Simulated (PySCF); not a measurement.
In(F)(Cl)2(SH2) (Cl₂FH₂InS), SMILES S.[F][In]([Cl])[Cl] (of its parts, which are bonded in the computed structure), neutral, multiplicity 1.

Geometry: PBE-D3(BJ)/def2-SVP. The structure was generated by enumeration; whether it is a known compound was not checked. The def2 effective core potentials stand for the cores of In; spin–orbit coupling is left out.

Computed with PBE-D3(BJ)/def2-SVP (PySCF 2.14.0).

Frequencies are harmonic and unscaled.

```tsv
mode	ν (cm⁻¹)	IR (km/mol)	moving atoms (share of kinetic energy)
1	51	0.2	S 43 %, Cl 39 %, In 11 %
2	65	0.4	Cl 39 %, In 29 %, S 24 %
3	81	8.1	Cl 78 %, In 16 %
4	109	11.6	F 66 %, Cl 19 %, In 9 %
5	161	62.0	F 61 %, S 18 %, Cl 9 %
6	180	17.6	S 65 %, In 25 %
7	289	23.3	H 91 %
8	336	19.8	Cl 89 %, In 9 %
9	382	58.1	Cl 67 %, In 30 %
10	460	27.9	H 93 %
11	511	57.0	F 74 %, H 14 %, In 8 %
12	625	100.0	H 80 %, F 13 %
13	1154	0.3	H 97 %
14	2303	163.7	H 97 %
15	2609	8.4	H 97 %
```
